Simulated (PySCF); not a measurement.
The vertical singlet excitations below were computed for one of the candidates. Method used: TDDFT B3LYP/def2-SVPD, vertical, gas phase, core orbitals frozen in the response (PySCF 2.14.0, density-fitted response routines). Geometries: PBE0-D3(BJ)/def2-SVP, one conformer each.

```csv
state,λ (nm),f
S1,244.5,0.0017
S2,242.7,0.0065
S3,230.0,0.0006
S4,214.1,0.010
S5,207.7,0.016
S6,194.2,0.0081
S7,188.7,0.012
S8,188.0,0.069
S9,185.3,0.087
S10,182.7,0.132
```

Orbital energies (eV): HOMO-3 -9.29, HOMO-2 -6.99, HOMO-1 -6.86, HOMO -6.27, LUMO -0.39, LUMO+1 -0.38, LUMO+2 0.50.

**Question.** Which structure fits? All have the formula C8H11N.
A. `c1(CC)ccccc1N`
B. `CNCc1ccccc1`
C. `N#C[C@@H]1C[C@@H]2CC[C@H]1C2`

**Answer.** B. Its S1 lies at 5.07 eV; the nearest of the others has S1 at 4.70 eV. S1 is HOMO→LUMO (92%). Löwdin shares by element: HOMO nitrogen 52%, carbon 18% or more, hydrogen 6% or more (atoms not listed hold the other 24%); LUMO (one of a set within 0.03 eV) carbon 65% or more (atoms not listed hold the other 35%). At the same level the other candidates give, for their lowest levels:
- `CCc1ccccc1N`: 264 nm (f 0.050); 246 nm (f 0.020); 225 nm (f 0.069); 213 nm (f 0.010); 213 nm (f 0.006); T1 3.85 eV; HOMO -5.65, LUMO -0.23 eV
- `N#C[C@@H]1C[C@@H]2CC[C@H]1C2`: 167 nm (f 0.002); 163 nm (f 0.001); 161 nm (f 0.004); 158 nm (f 0.009); 154 nm (f 0.007); T1 6.26 eV; HOMO -8.49, LUMO -0.03 eV

Shape of the structure used: `[CH3:1][NH:2][CH2:3][c:4]1[cH:5][cH:6][cH:7][cH:8][cH:9]1`: C1–N2–C3–C4 -177°, N2–C3–C4–C5 33°.
Triplets come from the Tamm–Dancoff approximation.

Cost: 3 timed runs behind this (TDDFT B3LYP/def2-SVPD; inputs of 20 atoms) needed 5.6 to 8.1 min of wall time each, on one thread (processor not recorded).
